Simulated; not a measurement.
The numbers below are computed, except where a source is named.
Ts I, configuration [Rn] 5f14 6d10 7s2 7p5 (a chosen configuration; the ground configuration is not known).

Level of theory: scalar-relativistic Kohn-Sham, PBEsol, spin-polarised, spherical densities, point nucleus; open shells are filled with parallel spins first (spin-orbit coupling, left out, can overturn this in heavy ions) (a radial shooting solver on a logarithmic mesh with Libxc functionals).

Energy parts (hartree):
part                        energy
total                  -53172.8184
kinetic                 76167.4522
electron-nucleus      -147086.7381
Hartree                 18482.7264
exchange-correlation     -736.2589

Orbitals (lengths in bohr, moments of r in powers of bohr):
| orbital | occ. | eigenvalue (hartree) | <r^2> | <r> | <1/r> |
|---|---|---|---|---|---|
| 1s up | 1 | -8091.813 | 0.0001161 | 0.008822 | 222.5 |
| 1s down | 1 | -8091.813 | 0.0001161 | 0.008822 | 222.5 |
| 2s up | 1 | -1688.675 | 0.001683 | 0.03727 | 52.06 |
| 2s down | 1 | -1688.675 | 0.001683 | 0.03727 | 52.06 |
| 2p up | 3 | -1205.453 | 0.001901 | 0.03922 | 33.36 |
| 2p down | 3 | -1205.453 | 0.001901 | 0.03922 | 33.36 |
| 3s up | 1 | -457.3473 | 0.01114 | 0.09831 | 18.04 |
| 3s down | 1 | -457.3470 | 0.01114 | 0.09831 | 18.04 |
| 3p up | 3 | -329.6881 | 0.01424 | 0.1106 | 13.09 |
| 3p down | 3 | -329.6878 | 0.01424 | 0.1106 | 13.09 |
| 3d up | 5 | -263.0302 | 0.01229 | 0.1026 | 11.66 |
| 3d down | 5 | -263.0300 | 0.01229 | 0.1026 | 11.66 |
| 4s up | 1 | -134.0274 | 0.04981 | 0.2099 | 7.780 |
| 4s down | 1 | -134.0271 | 0.04981 | 0.2099 | 7.780 |
| 4p up | 3 | -92.99153 | 0.06635 | 0.2417 | 5.982 |
| 4p down | 3 | -92.99121 | 0.06635 | 0.2417 | 5.982 |
| 4d up | 5 | -67.69714 | 0.07179 | 0.2500 | 5.320 |
| 4d down | 5 | -67.69681 | 0.07179 | 0.2500 | 5.320 |
| 4f up | 7 | -45.11021 | 0.06413 | 0.2362 | 4.942 |
| 4f down | 7 | -45.10990 | 0.06413 | 0.2362 | 4.942 |
| 5s up | 1 | -36.76044 | 0.1890 | 0.4110 | 3.685 |
| 5s down | 1 | -36.75986 | 0.1890 | 0.4110 | 3.685 |
| 5p up | 3 | -22.97871 | 0.2644 | 0.4855 | 2.891 |
| 5p down | 3 | -22.97816 | 0.2644 | 0.4855 | 2.891 |
| 5d up | 5 | -13.59510 | 0.3349 | 0.5442 | 2.477 |
| 5d down | 5 | -13.59443 | 0.3349 | 0.5442 | 2.477 |
| 6s up | 1 | -7.72549 | 0.7383 | 0.8147 | 1.719 |
| 6s down | 1 | -7.72405 | 0.7383 | 0.8148 | 1.719 |
| 5f up | 7 | -5.13609 | 0.4514 | 0.6255 | 2.066 |
| 5f down | 7 | -5.13520 | 0.4513 | 0.6255 | 2.066 |
| 6p up | 3 | -3.78200 | 1.172 | 1.025 | 1.297 |
| 6p down | 3 | -3.78065 | 1.171 | 1.025 | 1.298 |
| 6d up | 5 | -1.14329 | 2.076 | 1.352 | 0.9599 |
| 6d down | 5 | -1.13908 | 2.064 | 1.349 | 0.9621 |
| 7s up | 1 | -0.93570 | 3.843 | 1.853 | 0.7013 |
| 7s down | 1 | -0.92307 | 3.813 | 1.846 | 0.7048 |
| 7p up | 3 | -0.23591 | 9.213 | 2.842 | 0.4429 |
| 7p down | 2 | -0.21638 | 9.368 | 2.861 | 0.4415 |

The highest occupied level is 7p down at -5.888 eV. Summed over all electrons, <r^2> = 97.23 bohr^2, which gives a Langevin (diamagnetic) susceptibility term of -77 x 10^-6 cm^3/mol. The density falls to 0.001 e/bohr^3 at r = 4.85 bohr. Spin moment in Bohr magnetons: 1.

The calculation behind this took 0.42 s (wall time) on one thread (processor not recorded).
